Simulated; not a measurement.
Reactions of C₂H₈InNO, SMILES `C[N](C)[InH][OH]`.

Isolated molecules relaxed with PBE0-D4/def2-TZVP; ΔE leaves out vibrations. CBS: MP2 limit from def2 TZ/QZ plus the TZ coupled-cluster correction, frozen cores. This one scheme is used for every species. Elements past krypton have def2 core potentials. For Br, In, Mg outer-core shells are correlated without core-valence functions, which leaves a few kJ/mol of doubt a bond. Scalar relativity is left out up to krypton. One conformer a species, not always the lowest.

(1) Order these by ΔE at CCSD(T)/CBS, lowest first. (An estimate is asked.)
A. `C[N](C)[InH][OH]` + `[SiH3]SS` → `CSS[SiH3]` + `C[NH][InH][OH]`
B. `C[N](C)[InH][OH]` + `CC[SiH2]O[SiH3]` → `C[N](C)[In]([OH])[O][SiH3]` + `CC[SiH3]`
C. `C[N](C)[InH][OH]` + `FB(F)S` → `CSB(F)F` + `C[NH][InH][OH]`
D. `C[N](C)[InH][OH]` + `[Cl][Zn][Br]` → `[OH][InH][Br]` + `C[N](C)[Zn][Cl]`
E. `C[N](C)[InH][OH]` + `CC(C)CCl` → `C[N](C)[In]([OH])[Cl]` + `CC(C)C`
F. `C[N](C)[InH][OH]` + `[SiH3][O][Mg][SH]` → `C[S][Mg][O][SiH3]` + `C[NH][InH][OH]`

Largest T1 diagnostic: 0.016, for `C[N](C)[InH][OH]`.

## Answers

(1) E (-40.5 kcal/mol), A (-7.1 kcal/mol), C (-3.8 kcal/mol), F (+2.0 kcal/mol), D (+5.5 kcal/mol), B (+16.9 kcal/mol).

Wall-clock times of runs on species here: PBE0-D4/def2-TZVP vibrational analysis (13 runs), 23 s to 5 min each. They ran on 2 to 8 threads of various AMD EPYC, Arm Neoverse and Intel Xeon processors (where recorded), plus one NVIDIA H100 GPU for 3 of the runs. Some shared hosts and GPUs; development build.
